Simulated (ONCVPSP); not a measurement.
## Pseudopotential generation for Sc (Z = 21): ONCV, PBE, scalar-relativistic.

ONCVPSP 4.0.1 was run on this input:

```
# ATOM AND REFERENCE CONFIGURATION
# atsym  z   nc   nv     iexc    psfile
  Sc 21.00    4    3        4      upf
#
#   n    l    f
    1    0    2.00
    2    0    2.00
    2    1    6.00
    3    0    2.00
    3    1    6.00
    3    2    1.50
    4    0    1.50
#
# PSEUDOPOTENTIAL AND OPTIMIZATION
# lmax
    2
#
#   l,   rc,      ep,       ncon, nbas, qcut
    0    3.45    0.00    3    6    2.20
    1    1.20    0.00    4    7    6.40
    2    2.10    0.00    4    8    8.40
#
# LOCAL POTENTIAL
# lloc, lpopt,  rc(5),   dvloc0
    4    2    0.80    3.00
#
# VANDERBILT-KLEINMAN-BYLANDER PROJECTORs
# l, nproj, debl
    0    2    2.20
    1    3    3.60
    2    3    3.20
#
# MODEL CORE CHARGE
# icmod, fcfact, rcfact
    3    3.50    1.30
#
# LOG DERIVATIVE ANALYSIS
# epsh1, epsh2, depsh
   -3.00    5.00    0.02
#
# OUTPUT GRID
# rlmax, drl
    6.00    0.01
#
# TEST CONFIGURATIONS
# ncnf
    4
# nvcnf
#   n    l    f
    3
    3    1    6.00
    3    2    1.00
    4    0    2.00
#
    3
    3    1    6.00
    3    2    1.00
    4    0    1.00
#
    3
    3    1    6.00
    3    2    1.00
    4    0    0.00
#
    3
    3    1    6.00
    3    2    1.00
    4    0    1.50
#
```

Command:

```bash
oncvpsp.x < Sc.dat > Sc.out
```

Output (shortened: citation, most of the input echo, consistency checks and plot data are left out):

```
ONCVPSP  (Optimized Norm-Conservinng Vanderbilt PSeudopotential)
scalar-relativistic version 4.0.1

#   n    l    f        energy (Ha)
    1    0    2.00    -1.6153597E+02
    2    0    2.00    -1.7358696E+01
    2    1    6.00    -1.4196798E+01
    3    0    2.00    -1.9594441E+00
    3    1    6.00    -1.1758557E+00
    3    2    1.50    -7.6532366E-02
    4    0    1.50    -1.3967986E-01

Reference configufation results
  iterations    27
  all-electron total energy (Ha)   -7.64031405D+02

Begin loop to  construct optimized pseudo wave functions
and semi-local pseudopoentials for all angular momenta

   Wellstate for l =  0  n =  7
     eigenvalue =   2.0603
     asymptotic potential =   2.5603
     half-point radius =  5.9391

Calculating optimized projector #   1

 for l=   0

    Fraction of norm inside rc  0.444067
    Optimizing pswf for qcut=   2.20 a_B^-1,  ecut=   2.43 Ha
    Residual kinetic energy error=  9.18D-05 Ha

    Energy error per electron        Cutoff
         Ha          eV             Ha
         0.01000     0.27211        0.78
         0.00100     0.02721        1.69
         0.00010     0.00272        2.75
         0.00001     0.00027        7.35

Calculating optimized projector #   2

 for l=   0

    Fraction of norm inside rc  0.229214
    Optimizing pswf for qcut=   2.20 a_B^-1,  ecut=   2.43 Ha
    Residual kinetic energy error=  1.57D-01 Ha

    Energy error per electron        Cutoff
         Ha          eV             Ha
         0.01000     0.27211        8.63
         0.00100     0.02721       12.32
         0.00010     0.00272       24.45
         0.00001     0.00027       53.87

   Wellstate for l =  1  n =  5
     eigenvalue =   2.4241
     asymptotic potential =   2.9241
     half-point radius =  2.9501

   Wellstate for l =  1  n =  6
     eigenvalue =   6.0241
     asymptotic potential =   6.5241
     half-point radius =  2.6610

Calculating optimized projector #   1

 for l=   1

    Fraction of norm inside rc  0.583186
    Optimizing pswf for qcut=   6.39 a_B^-1,  ecut=  20.39 Ha
    Residual kinetic energy error=  4.26D-04 Ha

    Energy error per electron        Cutoff
         Ha          eV             Ha
         0.01000     0.27211       12.34
         0.00100     0.02721       16.51
         0.00010     0.00272       79.93
         0.00001     0.00027      102.04

Calculating optimized projector #   2

 for l=   1

    Fraction of norm inside rc  0.064914
    Optimizing pswf for qcut=   6.39 a_B^-1,  ecut=  20.39 Ha
    Residual kinetic energy error=  2.38D-04 Ha

    Energy error per electron        Cutoff
         Ha          eV             Ha
         0.01000     0.27211       12.46
         0.00100     0.02721       16.63
         0.00010     0.00272       31.33
         0.00001     0.00027       80.51

Calculating optimized projector #   3

 for l=   1

    Fraction of norm inside rc  0.054006
    Optimizing pswf for qcut=   6.39 a_B^-1,  ecut=  20.39 Ha
    Residual kinetic energy error=  5.05D-04 Ha

    Energy error per electron        Cutoff
         Ha          eV             Ha
         0.01000     0.27211       15.21
         0.00100     0.02721       18.39
         0.00010     0.00272       61.70
         0.00001     0.00027      164.94

   Wellstate for l =  2  n =  6
     eigenvalue =   3.1235
     asymptotic potential =   3.6235
     half-point radius =  4.0714

   Wellstate for l =  2  n =  7
     eigenvalue =   6.3235
     asymptotic potential =   6.8235
     half-point radius =  3.5706

Calculating optimized projector #   1

 for l=   2

    Fraction of norm inside rc  0.618245
    Optimizing pswf for qcut=   8.40 a_B^-1,  ecut=  35.25 Ha
    Residual kinetic energy error=  9.38D-07 Ha

    Energy error per electron        Cutoff
         Ha          eV             Ha
         0.01000     0.27211       18.07
         0.00100     0.02721       22.66
         0.00010     0.00272       26.45
         0.00001     0.00027       29.79

Calculating optimized projector #   2

 for l=   2

    Fraction of norm inside rc  0.181795
    Optimizing pswf for qcut=   8.40 a_B^-1,  ecut=  35.25 Ha
    Residual kinetic energy error=  3.77D-06 Ha

    Energy error per electron        Cutoff
         Ha          eV             Ha
         0.01000     0.27211       22.77
         0.00100     0.02721       27.56
         0.00010     0.00272       31.03
         0.00001     0.00027       34.30

Calculating optimized projector #   3

 for l=   2

    Fraction of norm inside rc  0.140772
    Optimizing pswf for qcut=   8.40 a_B^-1,  ecut=  35.25 Ha
    Residual kinetic energy error=  1.60D-04 Ha

    Energy error per electron        Cutoff
         Ha          eV             Ha
         0.01000     0.27211       27.85
         0.00100     0.02721       32.17
         0.00010     0.00272       38.27
         0.00001     0.00027       81.91

Construct Vanderbilt / Kleinmman-Bylander projectors

B matrix Hermiticity error, ll=   0
   1   2    2.9962E-05

  Orthonormal projector coefficients  6.5128E+00  7.5093E-01

B matrix Hermiticity error, ll=   1
   1   2   -3.2793E-04
   1   3    5.6822E-04
   2   3    1.6603E-04

  Orthonormal projector coefficients  8.6355E+00  3.1823E+00  1.4660E+00

B matrix Hermiticity error, ll=   2
   1   2    6.7393E-05
   1   3   -8.9086E-05
   2   3    1.4370E-04

  Orthonormal projector coefficients -3.5502E+00 -1.9327E+00 -4.3359E-01

Model core correction analysis
  based on d2Exc/dn_idn_j

d2excae - all-electron derivatives

   -3.475856D-02   -2.028038D-02   -2.655879D-03
   -2.028071D-02   -1.959348D-02   -1.306470D-02
   -2.654874D-03   -1.305849D-02   -3.091284D-02

d2excps - pseudofunction derivatives with no core correction

   -4.360459D-02   -2.504243D-02   -2.770534D-03
   -2.504318D-02   -2.300428D-02   -1.361833D-02
   -2.769514D-03   -1.361140D-02   -3.082509D-02

rms 2nd derivative error    3.885732E-03

rmatch, rhocmatch    0.6364    8.9271

Teter function model core charge with specified parameters

d2excps - pseudofunction derivatives with core correction

   -4.108743D-02   -2.468801D-02   -2.752793D-03
   -2.468881D-02   -2.305057D-02   -1.362054D-02
   -2.751777D-03   -1.361362D-02   -3.082504D-02

rms 2nd derivative error    3.188663E-03

Pseudoatom total energy  -29.138080

Diagnostic tests using Vanderbilt-Kleinman-Bylander pseudopotentials
  1 or more projectors used as specified by nproj input data

   l    rcore       rmatch      e in        delta e   norm test  slope test

   0   3.4589031   3.5639229  -0.1396799   0.0000066   0.9999945   1.0002246
   0   3.4589031   3.5639229   2.0603201   0.0002393   1.0001673   1.0001673

   1   1.2069625   1.2436085  -1.1758557  -0.0000133   1.0001001   1.0001346
   1   1.2069625   1.2436085   2.4241443   0.0000172   1.0003401   1.0003401
   1   1.2069625   1.2436085   6.0241443   0.0002635   1.0004182   1.0004182

   2   2.1052613   2.1691816  -0.0765324   0.0000000   1.0000165   1.0000157
   2   2.1052613   2.1691816   3.1234676   0.0000151   1.0001120   1.0001120
   2   2.1052613   2.1691816   6.3234676   0.0001492   1.0001949   1.0001949

 Testing for bound ghosts
   n   l    E NL Schr. Eq   E Basis Diag.   E Cutoff

   1   0       -0.139673       -0.138962     10.47

   2   1       -1.175869       -1.172992    207.27

   3   2       -0.076532       -0.071134     99.92

 Testing for highly-localized positive-energy ghosts
       l    <radius>/rc     E Basis Diag.   E Cutoff

       0        0.332291        0.122505     10.47  WARNING - GHOST(+)

Test configuration 0

   n   l     f        eae           eps        diff
   1   0  2.0000 -161.53596804
   2   0  2.0000  -17.35869573
   2   1  6.0000  -14.19679801
   3   0  2.0000   -1.95944408
   3   1  6.0000   -1.17585569   -1.17586904   -1.33D-05
   3   2  1.5000   -0.07653237   -0.07653234    2.46D-08
   4   0  1.5000   -0.13967986   -0.13967323    6.63D-06

    Total energies and differences
      AE_ref= -7.64031405D+02  AE_tst= -7.64031405D+02  dif=  0.00D+00
      PS_ref= -2.91380803D+01  PS_tst= -2.91380803D+01  dif= -2.84D-14
      PSP excitation error=  2.84D-14

Test configuration 1

   n   l     f        eae           eps        diff
   1   0  2.0000 -161.59672778
   2   0  2.0000  -17.43126625
   2   1  6.0000  -14.26828191
   3   0  2.0000   -2.02264824
   3   1  6.0000   -1.23568018   -1.23652845   -8.48D-04
   3   2  1.0000   -0.11882432   -0.11828547    5.39D-04
   4   0  2.0000   -0.15372740   -0.15329828    4.29D-04

    Total energies and differences
      AE_ref= -7.64031405D+02  AE_tst= -7.64056381D+02  dif= -2.50D-02
      PS_ref= -2.91380803D+01  PS_tst= -2.91630872D+01  dif= -2.50D-02
      PSP excitation error=  3.08D-05

Test configuration 2

psatom: WARNING lschvkbb convergence error n,l,iter=   1   0  47
ea(ii),et,emin,emax -3.242226E-01 -3.301746E-01 -3.301746E-01 -3.301746E-01
run_config: WARNING for fully non-local PS atom, stg. 1
 WARNING no output for configuration 3

Test configuration 3

psatom: WARNING lschvkbb convergence error n,l,iter=   1   0  29
ea(ii),et,emin,emax -3.452070E-01 -3.541699E-01 -3.541699E-01 -3.541699E-01
run_config: WARNING for fully non-local PS atom, stg. 1
 WARNING no output for configuration 4

Test configuration 4

   n   l     f        eae           eps        diff
   1   0  2.0000 -161.72020870
   2   0  2.0000  -17.55280056
   2   1  6.0000  -14.38998666
   3   0  2.0000   -2.14438724
   3   1  6.0000   -1.35748224   -1.35678663    6.96D-04
   3   2  1.0000   -0.23648161   -0.23490037    1.58D-03
   4   0  1.5000   -0.25241518   -0.25174607    6.69D-04

    Total energies and differences
      AE_ref= -7.64031405D+02  AE_tst= -7.63955161D+02  dif=  7.62D-02
      PS_ref= -2.91380803D+01  PS_tst= -2.90621339D+01  dif=  7.59D-02
      PSP excitation error=  2.97D-04
```

The run took about 3.4 s on one core of a shared server CPU.
